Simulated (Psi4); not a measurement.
Here is a job for Psi4.
```
memory 2 GB

molecule {
0 1
  Cl   -0.00000000   -0.00000000   -0.07094563
  H     0.00000000    0.00000000    1.20607566
}

set basis sto-3g
set puream true

energy('mp2')
print_variables()
```

Task: What does this run give for the nuclear repulsion energy, total energy, number of basis functions, MP2 correlation energy?

Result: 
```json
{
  "nuclear_repulsion_energy": "7.0445 Eh",
  "total_energy": "-455.1481 Eh",
  "number_of_basis_functions": "10",
  "MP2 correlation energy": "-0.0129 Eh"
}
```
